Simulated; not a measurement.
Species: Pa IV. Configuration: [Rn] 5f2.

All-electron calculation, scalar-relativistic Kohn-Sham, exchange-only B88, spin-polarised, spherical densities, finite nucleus; open shells are filled with parallel spins first (spin-orbit coupling, left out, can overturn this in heavy ions); Fermi nuclear charge, rms radius 5.6995 fm. Program: a radial shooting solver on a logarithmic mesh with Libxc functionals.

Energy parts (Ry):
total: -54371.2802
kinetic: 63591.4204
electron-nucleus: -137186.9856
Hartree: 20140.7174
exchange: -916.4323

Orbitals (lengths in bohr, moments of r in powers of bohr; <r^-3> diverges for s and p1/2; r(max) is where P^2 peaks):
1s up: occ. 1; eigenvalue (Ry) -8299.399; <r^4> 2.077e-07; r(max) 0.008290
1s down: occ. 1; eigenvalue (Ry) -8299.399; <r^4> 2.077e-07; r(max) 0.008290
2s up: occ. 1; eigenvalue (Ry) -1546.749; <r^4> 0.00002860; r(max) 0.04913
2s down: occ. 1; eigenvalue (Ry) -1546.749; <r^4> 0.00002860; r(max) 0.04913
2p up: occ. 3; eigenvalue (Ry) -1290.989; <r^-3> 45350; <r^4> 0.00002573; r(max) 0.04184
2p down: occ. 3; eigenvalue (Ry) -1290.989; <r^-3> 45350; <r^4> 0.00002573; r(max) 0.04184
3s up: occ. 1; eigenvalue (Ry) -390.1712; <r^4> 0.001010; r(max) 0.1390
3s down: occ. 1; eigenvalue (Ry) -390.1595; <r^4> 0.001010; r(max) 0.1390
3p up: occ. 3; eigenvalue (Ry) -318.9278; <r^-3> 10950; <r^4> 0.001194; r(max) 0.1414
3p down: occ. 3; eigenvalue (Ry) -318.9156; <r^-3> 10950; <r^4> 0.001194; r(max) 0.1414
3d up: occ. 5; eigenvalue (Ry) -255.8370; <r^-3> 1229; <r^4> 0.0009207; r(max) 0.1155
3d down: occ. 5; eigenvalue (Ry) -255.8277; <r^-3> 1230; <r^4> 0.0009206; r(max) 0.1155
4s up: occ. 1; eigenvalue (Ry) -99.78936; <r^4> 0.02056; r(max) 0.3097
4s down: occ. 1; eigenvalue (Ry) -99.78135; <r^4> 0.02056; r(max) 0.3097
4p up: occ. 3; eigenvalue (Ry) -76.49216; <r^-3> 2861; <r^4> 0.02841; r(max) 0.3304
4p down: occ. 3; eigenvalue (Ry) -76.48546; <r^-3> 2861; <r^4> 0.02841; r(max) 0.3304
4d up: occ. 5; eigenvalue (Ry) -52.61681; <r^-3> 291.9; <r^4> 0.03593; r(max) 0.3337
4d down: occ. 5; eigenvalue (Ry) -52.60955; <r^-3> 291.9; <r^4> 0.03592; r(max) 0.3337
4f up: occ. 7; eigenvalue (Ry) -27.17819; <r^-3> 64.74; <r^4> 0.04257; r(max) 0.2907
4f down: occ. 7; eigenvalue (Ry) -27.16656; <r^-3> 64.74; <r^4> 0.04251; r(max) 0.2907
5s up: occ. 1; eigenvalue (Ry) -23.17773; <r^4> 0.3802; r(max) 0.6464
5s down: occ. 1; eigenvalue (Ry) -23.13426; <r^4> 0.3785; r(max) 0.6461
5p up: occ. 3; eigenvalue (Ry) -16.03193; <r^-3> 663.9; <r^4> 0.6284; r(max) 0.7181
5p down: occ. 3; eigenvalue (Ry) -15.97187; <r^-3> 666.8; <r^4> 0.6246; r(max) 0.7175
5d up: occ. 5; eigenvalue (Ry) -8.41257; <r^-3> 54.49; <r^4> 1.330; r(max) 0.8159
5d down: occ. 5; eigenvalue (Ry) -8.33242; <r^-3> 54.85; <r^4> 1.321; r(max) 0.8145
5f up: occ. 2; eigenvalue (Ry) -1.73150; <r^-3> 4.949; <r^4> 14.87; r(max) 1.111
5f down: occ. 0; eigenvalue (Ry) -1.64059; <r^-3> 4.899; <r^4> 16.15; r(max) 1.109
6s up: occ. 1; eigenvalue (Ry) -4.93555; <r^4> 9.018; r(max) 1.382
6s down: occ. 1; eigenvalue (Ry) -4.83810; <r^4> 9.150; r(max) 1.383
6p up: occ. 3; eigenvalue (Ry) -3.20132; <r^-3> 110.8; <r^4> 20.27; r(max) 1.644
6p down: occ. 3; eigenvalue (Ry) -3.12042; <r^-3> 108.6; <r^4> 20.87; r(max) 1.649
6d up: occ. 0; eigenvalue (Ry) -1.56544; <r^-3> 5.652; <r^4> 92.67; r(max) 2.263
6d down: occ. 0; eigenvalue (Ry) -1.51617; <r^-3> 5.383; <r^4> 98.67; r(max) 2.287
7s up: occ. 0; eigenvalue (Ry) -1.54054; <r^4> 220.8; r(max) 3.130
7s down: occ. 0; eigenvalue (Ry) -1.50759; <r^4> 230.0; r(max) 3.158

The highest occupied level is 5f up at -23.558 eV. Spin moment in Bohr magnetons: 2. The spin density at the nucleus is -8.23 e/bohr^3 (1s 0.02, 2s -0.37, 3s -3.46, 4s 3.33, 5s -18.17, 6s 10.41).

The run behind this needed 0.45 s of wall time on one thread (processor not recorded).
